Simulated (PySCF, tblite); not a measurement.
Isomers of [C7H9F]+ (charge +1 and doublet state), one GFN2-xTB conformer each. Single-point energies are computed at B3LYP/pcH-1 (PySCF, gas phase, no added dispersion term), electronic only. GFN2-xTB treats the open shell by occupation alone, and not every SCF solution was tested for stability.

```csv
SMILES,GFN2-xTB relative energy (kcal/mol)
C[C@H]1C=C(F)C[CH][CH+]1,0.0
C=C([CH][CH2+])C(=C)CF,43.1
[CH2+][C]1C[C@@H](F)/C1=C/C,23.2
```

Conformers: `[CH2:1]=[C:2]([CH:3][CH2+:4])[C:5](=[CH2:6])[CH2:7][F:8]` (charge +1 and doublet state) with C1–C2–C3–C4 -13°, C2–C3–C4–H 177° and -3°, C1–C2–C5–C6 141°, C2–C5–C7–F8 -10°; `[CH2+:1][C:2]1[CH2:3][C@@H:4]([F:5])/[C:6]1=[CH:7]/[CH3:8]` (charge +1 and doublet state) with H–C1–C2–C3 171° and -10°, C1–C2–C3–C4 -166°, C2–C3–C4–F5 -129°, C3–C4–C6–C7 -163°, C1–C2–C6–C4 166°.

What does B3LYP/pcH-1 give for the same structures?

```json
{"SMILES": "C[C@H]1C=C(F)C[CH][CH+]1", "B3LYP/pcH-1 E (Eh)": "-371.68656", "B3LYP/pcH-1 (kcal/mol)": "0.0", "GFN2-xTB (kcal/mol)": "0.0", "point group": "C1"}
{"SMILES": "[CH2+][C]1C[C@@H](F)/C1=C/C", "B3LYP/pcH-1 E (Eh)": "-371.65565", "B3LYP/pcH-1 (kcal/mol)": "19.4", "GFN2-xTB (kcal/mol)": "23.2", "point group": "C1"}
{"SMILES": "C=C([CH][CH2+])C(=C)CF", "B3LYP/pcH-1 E (Eh)": "-371.65347", "B3LYP/pcH-1 (kcal/mol)": "20.8", "GFN2-xTB (kcal/mol)": "43.1", "point group": "C1"}
```

Both levels put the same isomer lowest; measured from each level's own lowest isomer, the values differ by up to 22.3 kcal/mol (C=C([CH][CH2+])C(=C)CF: 43.1 against 20.8). Neighbours under 5.0 kcal/mol apart ([CH2+][C]1C[C@@H](F)/C1=C/C and C=C([CH][CH2+])C(=C)CF) can change places with a better method, another conformer or zero-point energy.

What happens when harmonic zero-point energies from GFN2-xTB frequencies are added?

| SMILES | ZPE (kcal/mol) | electronic (kcal/mol) | with ZPE (kcal/mol) |
| --- | --- | --- | --- |
| C[C@H]1C=C(F)C[CH][CH+]1 | 85.0 | 0.0 | 0.0 |
| [CH2+][C]1C[C@@H](F)/C1=C/C | 83.5 | 19.4 | 17.9 |
| C=C([CH][CH2+])C(=C)CF | 82.5 | 20.8 | 18.2 |

The zero-point energies span 2.5 kcal/mol. The order is unchanged.

Wall-clock times with 17 atoms in the input: PySCF (3 runs), 67 s to 2.9 min each. They ran on one thread of various Arm Neoverse and Intel Xeon processors. Each time covers all that its run computed. The hosts were shared with other jobs.
